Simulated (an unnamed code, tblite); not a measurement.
Cost and result up the ladder for Ti(C5H4CCH)Cl3 (C₇H₅Cl₃Ti) (16 atoms). The state is a singlet with charge 0. Geometry: PBE0-D4/def2-SVP.

```xyz
16

Ti    0.123   -0.637    1.268
C    -0.371    0.482   -0.731
C    -1.666    1.043   -0.877
C    -2.769    1.526   -1.018
C     0.015   -0.850   -1.071
C     1.359   -1.023   -0.692
C     1.822    0.193   -0.123
C     0.765    1.124   -0.153
H    -3.749    1.951   -1.132
H    -0.643   -1.601   -1.501
H     1.931   -1.946   -0.769
H     2.807    0.359    0.309
H     0.780    2.138    0.239
Cl   -0.390    0.982    2.664
Cl    1.644   -1.819    2.336
Cl   -1.660   -1.923    1.252
```

The unnamed code on 4 threads of Arm Neoverse V2 on a shared host; xTB runs through tblite on one thread. Times are rough, summed over both states, and most runs start from the orbitals of an earlier one. PBE0-D4/def2-TZVP serves as the yardstick here, not as an exact answer. The other state is a triplet.

The xTB rows come from tblite.

xTB has no spin-polarisation term.

```
                          level  functions  vertical triplet (eV)  difference from PBE0-D4/def2-TZVP (eV)
               PBE-D4/def2-TZVP        403                   2.78                                    0.09
                       GFN1-xTB         74                   2.07                                   -0.62
PBE0-D4/def2-TZVP (with forces)        403                   2.69                                    0.00
                       GFN2-xTB         69                   2.34                                   -0.35
```

Q: Estimate how long each takes.

A: PBE-D4/def2-TZVP 43 s; PBE0-D4/def2-TZVP (with forces) 2.8 min. On shared hardware such times vary by a factor of up to 3.

Wall times with 16 atoms in the input: PBE-D4/def2-TZVP single point in the unnamed code (2 runs), 9.5 to 34 s each on 4 threads; PBE0-D4/def2-TZVP single point in the unnamed code (2 runs), 33 s to 2.3 min each on 4 threads. They ran on Arm Neoverse V2. Each time covers all that its run computed. The machines were shared with other jobs. The unnamed code was a development build.
